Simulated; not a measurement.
Relaxation of [GaCl2]+ (intended: SMILES [Cl][Ga+][Cl]; bond Ga1-Cl2 stretched by 0.9 A). Method: PBE-D3(BJ)/def2-TZVP, restricted.

Input:
```yaml
crystal:
  periodic: [false, false, false]
  atoms:
    - { symbol: Ga, position_ang: [-0.2154, -0.0519, 0.201] }
    - { symbol: Cl, position_ang: [1.9204, 0.4638, -1.7959] }
    - { symbol: Cl, position_ang: [-1.705, -0.4119, 1.595] }
basis:
  gaussian: { orbitals: def2-TZVP }
hamiltonian:
  xc: pbe
  dispersion: d3bj
total_charge: 1
magnetization:
  spin_polarized: false
relax:
  f_tol: 0.004
  max_steps: 150
  escape_saddle: false
```

Output:

```
[...]
integrals: 0.05 GiB planned
880 factors; their error is unknown
mean field: 0.30 GiB planned
mean field evaluation 1: about -77385.5146 eV, gradient 6.5e1 eV
mean field evaluation 2: about -77199.8350 eV, gradient 1.8e2 eV
mean field evaluation 4: about -77393.9902 eV, gradient 3.1e1 eV
mean field evaluation 8: about -77397.4348 eV, gradient 7.9e-1 eV
mean field evaluation 16: about -77397.4225 eV, gradient 5.5e-4 eV
mean field -77397.42254541 eV, -2844.3028166865 hartree, gradient 1.1e-5 eV, S^2 0.000000; 0 other end points of the search recorded, 0 dependent functions left out
the calculation of the forces begins
reference -77397.42257992 eV, -2844.3028179547 hartree; 32, 32 occupied and 90, 90 virtual orbitals, 880 factors
relax step   1: F+E_penalty+E_count = -77397.48989942 eV  Δ(F+E_penalty+E_count) = +0.000e0 eV  max|allowed force component| = 1.953e0 eV/Å  Δτ_max = 0.0000 Å  (34 SCF iters, accepted)
these checks for a lower state are left out or cut short: starts, cluster_reference, orbital_swaps, neighbouring_geometries, increment
integrals: 0.05 GiB planned
880 factors; their error is unknown
mean field: 0.31 GiB planned
mean field -77398.33169888 eV, -2844.3362274603 hartree, gradient 5.7e-5 eV, S^2 0.000000; 0 other end points of the search recorded, 0 dependent functions left out
the calculation of the forces begins
reference -77398.33173265 eV, -2844.3362287015 hartree; 32, 32 occupied and 90, 90 virtual orbitals, 880 factors
relax step   2: F+E_penalty+E_count = -77398.39347067 eV  Δ(F+E_penalty+E_count) = -9.036e-1 eV  max|allowed force component| = 2.403e0 eV/Å  Δτ_max = 0.1952 Å  (33 SCF iters, accepted)
these checks for a lower state are left out or cut short: starts, cluster_reference, orbital_swaps, neighbouring_geometries, increment
integrals: 0.05 GiB planned
880 factors; their error is unknown
mean field: 0.31 GiB planned
mean field evaluation 32: about -77399.3786 eV, gradient 2.9e-1 eV
mean field -77399.36647063 eV, -2844.3742546208 hartree, gradient 5.1e-5 eV, S^2 0.000000; 0 other end points of the search recorded, 0 dependent functions left out
the calculation of the forces begins
reference -77399.36650348 eV, -2844.3742558280 hartree; 32, 32 occupied and 90, 90 virtual orbitals, 880 factors
relax step   3: F+E_penalty+E_count = -77399.42919911 eV  Δ(F+E_penalty+E_count) = -1.036e0 eV  max|allowed force component| = 2.327e0 eV/Å  Δτ_max = 0.1946 Å  (32 SCF iters, accepted)
these checks for a lower state are left out or cut short: starts, cluster_reference, orbital_swaps, neighbouring_geometries, increment
integrals: 0.05 GiB planned
880 factors; their error is unknown
mean field: 0.32 GiB planned
mean field -77400.02839875 eV, -2844.3985800305 hartree, gradient 4.0e-5 eV, S^2 0.000000; 0 other end points of the search recorded, 0 dependent functions left out
the calculation of the forces begins
reference -77400.02843074 eV, -2844.3985812062 hartree; 32, 32 occupied and 90, 90 virtual orbitals, 880 factors
relax step   4: F+E_penalty+E_count = -77400.09412834 eV  Δ(F+E_penalty+E_count) = -6.649e-1 eV  max|allowed force component| = 1.008e0 eV/Å  Δτ_max = 0.1952 Å  (31 SCF iters, accepted)
these checks for a lower state are left out or cut short: starts, cluster_reference, orbital_swaps, neighbouring_geometries, increment
integrals: 0.05 GiB planned
880 factors; their error is unknown
mean field: 0.32 GiB planned
mean field -77400.09332744 eV, -2844.4009661157 hartree, gradient 3.8e-5 eV, S^2 0.000000; 0 other end points of the search recorded, 0 dependent functions left out
the calculation of the forces begins
reference -77400.09335919 eV, -2844.4009672827 hartree; 32, 32 occupied and 90, 90 virtual orbitals, 880 factors
relax step   5: F+E_penalty+E_count = -77400.16016538 eV  Δ(F+E_penalty+E_count) = -6.604e-2 eV  max|allowed force component| = 8.292e-2 eV/Å  Δτ_max = 0.0569 Å  (26 SCF iters, accepted)
these checks for a lower state are left out or cut short: starts, cluster_reference, orbital_swaps, neighbouring_geometries, increment
integrals: 0.05 GiB planned
880 factors; their error is unknown
mean field: 0.32 GiB planned
mean field -77400.09374544 eV, -2844.4009814770 hartree, gradient 1.3e-5 eV, S^2 0.000000; 0 other end points of the search recorded, 0 dependent functions left out
the calculation of the forces begins
reference -77400.09377716 eV, -2844.4009826429 hartree; 32, 32 occupied and 90, 90 virtual orbitals, 880 factors
relax step   6: F+E_penalty+E_count = -77400.16072501 eV  Δ(F+E_penalty+E_count) = -5.596e-4 eV  max|allowed force component| = 1.200e-2 eV/Å  Δτ_max = 0.0061 Å  (25 SCF iters, accepted)
these checks for a lower state are left out or cut short: starts, cluster_reference, orbital_swaps, neighbouring_geometries, increment
integrals: 0.05 GiB planned
880 factors; their error is unknown
mean field: 0.32 GiB planned
mean field -77400.09377814 eV, -2844.4009826789 hartree, gradient 1.7e-5 eV, S^2 0.000000; 0 other end points of the search recorded, 0 dependent functions left out
the calculation of the forces begins
reference -77400.09380987 eV, -2844.4009838450 hartree; 32, 32 occupied and 90, 90 virtual orbitals, 880 factors
relax step   7: F+E_penalty+E_count = -77400.16073758 eV  Δ(F+E_penalty+E_count) = -1.257e-5 eV  max|allowed force component| = 1.238e-3 eV/Å  Δτ_max = 0.0009 Å  (19 SCF iters, accepted)
integrals: 0.05 GiB planned
880 factors; their error is unknown
mean field: 0.32 GiB planned
mean field evaluation 64: about -77394.1871 eV, gradient 5.6e1 eV
mean field -77400.09377814 eV, -2844.4009826789 hartree, gradient 1.7e-5 eV, S^2 0.000000; 1 other end points of the search recorded, 0 dependent functions left out
the calculation of the forces begins
reference -77400.09380987 eV, -2844.4009838450 hartree; 32, 32 occupied and 90, 90 virtual orbitals, 880 factors
Total energy: -77400.16076931 eV, -2844.4034445588 hartree
Atom 0 at     0.000067    -0.000017     0.000100 Å, force    -0.000185     0.000031    -0.000122 eV/Å
Atom 1 at     1.466904     0.354347    -1.372075 Å, force    -0.001053    -0.000292     0.001133 eV/Å
Atom 2 at    -1.466971    -0.354330     1.372075 Å, force     0.001238     0.000261    -0.001011 eV/Å
Dipole moment:     0.000052    -0.000013     0.000050 e Å
```

Vibrations at the relaxed geometry, end of the output:

```
these checks for a lower state are left out or cut short: stability, starts, cluster_reference, orbital_swaps, neighbouring_geometries, increment
integrals: 0.05 GiB planned
880 factors; their error is unknown
mean field: 0.32 GiB planned
mean field evaluation 96: about -77400.0937 eV, gradient 2.1e-6 eV
mean field -77400.09368466 eV, -2844.4009792435 hartree, gradient 2.1e-6 eV, S^2 0.000000; 0 other end points of the search recorded, 0 dependent functions left out
the calculation of the forces begins
reference -77400.09371639 eV, -2844.4009804094 hartree; 32, 32 occupied and 90, 90 virtual orbitals, 880 factors
Total energy: -77400.16076931 eV, -2844.4034445588 hartree
Atom 0 at     0.000068    -0.000017     0.000100 Å, force    -0.000152     0.000039    -0.000153 eV/Å
Atom 1 at     1.466904     0.354347    -1.372075 Å, force    -0.001069    -0.000296     0.001147 eV/Å
Atom 2 at    -1.466971    -0.354330     1.372075 Å, force     0.001221     0.000257    -0.000995 eV/Å
Dipole moment:     0.000051    -0.000013     0.000051 e Å
Vibrations: 108.23 108.23 402.44 584.60 cm⁻¹, zero-point energy 0.074607 eV
```

Outcome: the intended bonds are there; minimum. Bonds are judged by distance (1.2 times the sum of covalent radii, 1.32 for bridging hydrogen, 1.5 where pieces are held stiffly; atoms across a flat four-ring of two O, N, S or halogen bridges, and doubly bridged s-block atoms, are not joined).
